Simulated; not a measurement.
`C[CH](Cl)[GeH2][F]` + acetaldehyde → `C[C](=O)[GeH2][F]` + `CCCl`  (formal exchange of groups at a Ge–C bond)

Program: an electronic-structure code. Geometries: PBE0-D4/def2-TZVP. ΔE: electronic, gas phase. CCSD(T)/CBS is the MP2 limit (def2-TZVPP, def2-QZVPP) plus CCSD(T) − MP2 in def2-TZVPP, frozen cores. This one scheme is used for every species. Functionals use def2-TZVPP. B3LYP here is the variant with VWN-RPA as its local correlation; programs differ in this. For Ge outer-core shells are correlated without core-valence functions, which leaves a few kJ/mol of doubt a bond. Scalar relativity is left out up to krypton. One conformer a species, not always the lowest.

`C[CH](Cl)[GeH2][F]`:

Cartesian coordinates in Å:
```
C -0.418 -0.361 -1.335
C -0.569 -0.391 0.166
Cl -0.365 -2.059 0.808
Ge 0.771 0.671 1.126
F 0.614 2.302 0.513
H -1.168 -0.994 -1.817
H 0.570 -0.708 -1.644
H -0.549 0.664 -1.692
H -1.569 -0.079 0.468
H 0.492 0.744 2.632
H 2.191 0.211 0.774
```

`CC=O`:

```xyz
7

C     0.136    0.567   -0.279
C    -0.194   -0.753    0.340
O    -0.847   -1.611   -0.185
H    -0.238    1.372    0.362
H    -0.295    0.648   -1.275
H     1.223    0.685   -0.326
H     0.216   -0.908    1.363
```

`C[C](=O)[GeH2][F]`:

Cartesian coordinates in Å:
```
C 0.734 1.147 -0.638
C -0.079 0.619 0.499
O -0.403 1.272 1.457
Ge -0.684 -1.295 0.465
F -0.112 -1.997 -1.032
H 0.181 1.017 -1.574
H 1.646 0.552 -0.741
H 0.979 2.198 -0.480
H -2.214 -1.402 0.444
H -0.048 -2.110 1.600
```

`CCCl`:

Z-matrix (Å, degrees):
```
C
C 1 1.507
H 1 1.091 2 111.0
H 1 1.094 2 109.6 3 119.7
H 1 1.091 2 111.0 3 -120.6
Cl 2 1.788 1 111.4 3 60.3
H 2 1.089 1 111.9 3 179.1
H 2 1.089 1 111.9 3 -58.5
```

(1) Is it downhill or uphill in electronic energy at CCSD(T)/CBS, and by how much? (An estimate is asked.)

(2) What do these levels give: r2SCAN-D4, B3LYP-D4, B2PLYP, PBE, PBE0, HF/def2-TZVPP, MP2/def2-TZVPP, CCSD/def2-TZVPP, MP2/def2-QZVPP, SCS-MP2/def2-QZVPP, HF/CBS(def2), CCSD/CBS(def2)? (Estimate.)

Largest T1 diagnostic among the species: 0.014.

Answers

(1) Computed: Uphill: ΔE = +0.09 eV.

(2) The program gave: r2SCAN-D4 0.00, B3LYP-D4 0.00, B2PLYP 0.02, PBE -0.04, PBE0 0.00, HF/def2-TZVPP 0.04, MP2/def2-TZVPP 0.11, CCSD/def2-TZVPP 0.07, MP2/def2-QZVPP 0.11, SCS-MP2/def2-QZVPP 0.09, HF/CBS(def2) 0.03, CCSD/CBS(def2) 0.09 eV.

In def2-TZVPP, CCSD(T) changes the Hartree–Fock value by +0.04 eV (the triples alone add −0.00 eV) and MP2 changes it by +0.07 eV. The D4 term adds +0.03 eV with B3LYP and +0.02 eV with PBE0; it sums over pairs of atoms, weighted by their polarisabilities, and B3LYP, whose exchange is more repulsive, gets the larger term.

Wall-clock times of runs on species here (7 to 11 atoms): PBE0-D4/def2-TZVPP single point (4 runs), 0.75 to 6.5 s each on 2 to 4 threads; B3LYP-D4/def2-TZVPP single point (4 runs), 1 to 9.6 s each on 2 to 4 threads; r2SCAN-D4/def2-TZVPP single point (4 runs), 1.6 to 8 s each on 2 to 4 threads; PBE0-D4/def2-TZVP relaxation (4 runs), 12 to 29 s each on 2 to 4 threads, plus one NVIDIA H100 GPU for one of the runs; CCSD(T)/def2-TZVPP single point (4 runs), 3.8 s to 4 min each on 2 to 4 threads, plus one NVIDIA H100 GPU for one of the runs; PBE0-D4/def2-TZVP vibrational analysis (3 runs), 21 s to 2.6 min each on 2 to 4 threads. They ran on AMD EPYC 7R13 or Arm Neoverse V1. The hosts and some GPUs were shared, and the program was a development build.
